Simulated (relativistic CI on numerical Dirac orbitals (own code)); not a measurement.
Radial Dirac CI calculation of U⁺.

Command:

```sh
python run_levels.py task.json out
```

Input:

```
atom U  Z=92  charge=1  electrons=91
nucleus A=238  rms_radius_fm=5.8571
hamiltonian dirac-coulomb  breit=on  qed=on  c_scale=1
orbitals kli  potential=per-configuration
slater_scale 1
correlation none
mixing on
grid step=0.0125 r_max=161.8
scf mixing=0.4 start=green max_iterations=150 tolerance=2e-08 node_fill=0.05
configurations
  [Rn] 5f3 7s2
  [Rn] 5f2 6d 7s2
  [Rn] 5f 6d2 7s2
end
```

Output:

```
SCF 1: [Rn] 5f3 7s2
 iter      energy (Ha)   residual   last orbital (Ha)
    1    -28025.182043   2.19e+00     -0.51926
    2    -28049.133468   9.12e-01     -0.41539
    3    -28051.432443   4.36e-01     -0.47867
    4    -28051.961015   1.02e-01     -0.54421
    5    -28051.966647   1.43e-01     -0.57218
    6    -28051.978388   7.17e-02     -0.42447
    7    -28051.977317   1.50e-01     -0.35532
    8    -28051.976709   1.55e-01     -0.35198
    9    -28051.976960   1.49e-01     -0.35767
   10    -28051.978288   1.39e-01     -0.36387
   11    -28051.978750   1.33e-01     -0.36914
   12    -28051.978838   1.38e-01     -0.36240
   13    -28051.978855   1.54e-01     -0.33879
   14    -28051.978656   4.86e-02     -0.50186
   15    -28051.978527   2.38e-03     -0.58532
   16    -28051.978552   4.92e-04     -0.58541
   17    -28051.978554   8.88e-05     -0.58553
   18    -28051.978558   5.29e-06     -0.58552
   19    -28051.978559   2.18e-06     -0.58552
   20    -28051.978559   3.80e-07     -0.58552
   21    -28051.978559   6.57e-08     -0.58552
   22    -28051.978559   1.47e-08     -0.58552
SCF 2: [Rn] 5f2 6d 7s2
 iter      energy (Ha)   residual   last orbital (Ha)
    1    -28026.622374   2.17e+00     -0.51926
    2    -28049.005459   9.23e-01     -0.42674
    3    -28051.525056   3.82e-01     -0.46306
    4    -28051.925274   6.31e-02     -0.50703
    5    -28051.928426   4.79e-02     -0.50826
    6    -28051.932860   2.32e-03     -0.51240
      ... 9 steps not shown
SCF 3: [Rn] 5f 6d2 7s2
 iter      energy (Ha)   residual   last orbital (Ha)
    1    -28027.807194   2.15e+00     -0.51926
    2    -28048.789746   9.27e-01     -0.43934
    3    -28051.407487   3.73e-01     -0.48324
    4    -28051.777080   6.89e-02     -0.52822
    5    -28051.784843   2.39e-02     -0.53232
    6    -28051.786774   1.77e-03     -0.53410
    7    -28051.786810   1.35e-03     -0.53430
    8    -28051.787006   7.61e-05     -0.53519
    9    -28051.787004   6.61e-06     -0.53522
   10    -28051.787004   4.39e-06     -0.53523
   11    -28051.787003   3.11e-07     -0.53523
   12    -28051.787003   1.19e-07     -0.53523
   13    -28051.787003   1.95e-08     -0.53523
orbital energies (Ha): 5d3/2 -4.2436  5d5/2 -3.9530  6s -2.2186  6p1/2 -1.5705  6p3/2 -1.2445  7s -0.5855  5f5/2 -0.6047  5f7/2 -0.5747
configuration averages (Ha): Dirac-Coulomb, Breit, QED
  5f3                         -28051.978559   37.565164   26.433441
  5f2 6d                      -28051.933070   37.568688   26.434261
  5f 6d2                      -28051.787003   37.572759   26.435170
levels: no., configuration, term, J, E (cm-1), weight
   1 5f3                    4I*  9/2              0.0  0.86
   2 5f3                    4I*  11/2          4130.6  0.95
   3 5f3                    4I*  13/2          8020.4  0.96
   4 5f3                    4F*  3/2           9519.2  0.70
   5 5f3                    2H*  9/2          10854.3  0.44
   6 5f3                    4I*  15/2         11655.7  0.91
   7 5f3                    4F*  5/2          12201.6  0.84
   8 5f2 6d                 4K   11/2         13195.2  0.70
   9 5f3                    4S*  3/2          13326.7  0.69
  10 5f3                    4F*  7/2          13482.8  0.54
  11 5f3                    4G*  5/2          14912.8  0.85
  12 5f2 6d                 4I   9/2          15688.9  0.61
  13 5f3                    4G*  7/2          16445.6  0.50
  14 5f3                    4F*  9/2          16531.4  0.61
lowest total energy -27988.098326 Ha
end: converged
```

With so few configurations and no correlation, terms lie too far apart (by 10 to 50 % or more near neutrality), their order can be wrong, and levels of other configurations are missing. Terms and fine structure of an open d or f shell near neutrality can be off by tens of per cent either way. Levels that differ in their count of f electrons can be misplaced by tens of thousands of cm⁻¹.
